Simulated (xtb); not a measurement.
The aim was a calculation of C$_{4}$H$_{9}$Cl$_{3}$Sn, triplet, at the geometry of the source list (GFN-xTB shapes and energies of metal compounds can be far from the true ones) (a higher spin typed on purpose: for a closed-shell molecule this is an excited state) with GFN2-xTB with ALPB(water) (xtb).

xtb was given this input:
```
$ xtb mol.xyz --gfn 2 --chrg 0 --uhf 2 --alpb water --json

# file mol.xyz
17

C    -2.55570000    0.21460000    0.05930000
C    -1.07930000    0.34140000   -0.29060000
C    -0.31020000   -0.93140000    0.04990000
C     1.08890000   -0.96070000   -0.48800000
Sn    2.46520000    0.66390000    0.34860000
Cl    2.88530000    2.37870000   -1.19710000
Cl    1.72010000    1.73630000    2.30180000
Cl    4.57080000   -0.20270000    0.90680000
H    -3.03530000   -0.54530000   -0.55730000
H    -3,06480000    1.16040000   -0.09950000
H    -2.67630000   -0.06830000    1.10360000
H    -0.64780000    1.17620000    0.26630000
H    -0.97110000    0.56080000   -1.35220000
H    -0.30980000   -1.08030000    1.13240000
H    -0.83350000   -1.78830000   -0.39220000
H     1.62230000   -1.87260000   -0.23250000
H     1.13130000   -0.78260000   -1.55940000
```

The log (banner, timings and long lists left out):

```
   ID    Z sym.   atoms
    1    6 C      1-4
    2   50 Sn     5
    3   17 Cl     6-8
    4    1 H      9-17

           -------------------------------------------------
          |                Calculation Setup                |
           -------------------------------------------------

           -------------------------------------------------
          |                 G F N 2 - x T B                 |
           -------------------------------------------------

      * Solvation model:               ALPB
        Solvent                        water
        Parameter file                 internal GFN2-xTB/ALPB
        Dielectric constant                8.0200E+01
        Reference state                gsolv [1 M gas/solution]
        Free energy shift                  1.0808E-03 Eh       6.7819E-01 kcal/mol
        Temperature                        2.9815E+02 K
        Density                            1.0000E+00 kg/L
        Solvent mass                       1.8000E+01 g/mol
        Interaction kernel             P16
        Born radius scaling (c1)           1.4744E+00
        Born radii integrator          GBOBC
        Born offset                        0.0000E+00 a0       0.0000E+00 AA
        H-bond correction              true
        Ion screening                  false
        Surface tension                    1.0000E-05 Eh       1.5569E+01 dyn/cm
        Grid points                               230 per atom

          ...................................................
          :                      SETUP                      :
          :.................................................:
          :  # basis functions                  65          :
          :  # atomic orbitals                  61          :
          :  # shells                           29          :
          :  # electrons                        50          :
          :  max. iterations                   250          :
          :  Hamiltonian                  GFN2-xTB          :
          :  restarted?                      false          :
          :  GBSA solvation                   true          :
          :  PC potential                    false          :
          :  electronic temp.          300.0000000     K    :
          :  accuracy                    1.0000000          :
          :  -> integral cutoff          0.2500000E+02      :
          :  -> integral neglect         0.1000000E-07      :
[...]
         :: total energy             -28.938845190191 Eh    ::
[...]

 ---------------------------------------------------------------------------
     #   Z sym  total        # sym  WBO       # sym  WBO       # sym  WBO
 ---------------------------------------------------------------------------
     1   6 C    3.987 --     2 C    1.022    11 H    0.983    10 H    0.983
                             9 H    0.976
     2   6 C    3.981 --     1 C    1.022     3 C    1.011    13 H    0.958
                            12 H    0.918
     3   6 C    3.989 --     4 C    1.111     2 C    1.011    14 H    0.931
                            15 H    0.850
     4   6 C    3.596 --     3 C    1.111    16 H    0.942    17 H    0.938
                             5 Sn   0.386
     5  50 Sn   2.807 --     7 Cl   0.764     6 Cl   0.753     8 Cl   0.753
                             4 C    0.386
     6  17 Cl   1.106 --     5 Sn   0.753     7 Cl   0.147     8 Cl   0.136
     7  17 Cl   1.135 --     5 Sn   0.764     6 Cl   0.147     8 Cl   0.140
     8  17 Cl   1.077 --     5 Sn   0.753     7 Cl   0.140     6 Cl   0.136
     9   1 H    0.988 --     1 C    0.976
    10   1 H    0.995 --     1 C    0.983
    11   1 H    0.996 --     1 C    0.983
    12   1 H    0.985 --     2 C    0.918
    13   1 H    0.992 --     2 C    0.958
    14   1 H    0.990 --     3 C    0.931
    15   1 H    0.952 --     3 C    0.850
    16   1 H    0.992 --     4 C    0.942
    17   1 H    0.991 --     4 C    0.938
 ---------------------------------------------------------------------------

Topologies differ in total number of bonds
Writing topology from bond orders to xtbtopo.mol

molecular dipole:
                 x           y           z       tot (Debye)
 q only:       -3.194      -2.006      -0.885
   full:       -2.937      -2.069      -0.920       9.428
molecular quadrupole (traceless):
                xx          xy          yy          xz          yz          zz
 q only:      -14.366      -9.405       7.796      -5.069      -0.176       6.570
  q+dip:      -14.007      -7.097       8.005      -3.625       1.061       6.002
   full:      -13.361      -6.571       8.080      -3.579       1.224       5.281

           -------------------------------------------------
          | TOTAL ENERGY              -28.938845190191 Eh   |
          | GRADIENT NORM               0.092456862968 Eh/α |
          | HOMO-LUMO GAP               5.355961808083 eV   |
           -------------------------------------------------

normal termination of xtb
```

Task: Find the mistake and give the fix.

Result: A coordinate of atom 10 has a decimal comma. The run ends without an error, but with the wrong result: -28.93885 Eh against -28.93973 Eh for the correct input (0.556 kcal/mol). Signs: gradient norm 0.092 Eh/bohr in place of 0.088 Eh/bohr. Mend: use a decimal point.
```diff
-H    -3,06480000    1.16040000   -0.09950000
+H     -3.06480000     1.16040000    -0.09950000
```
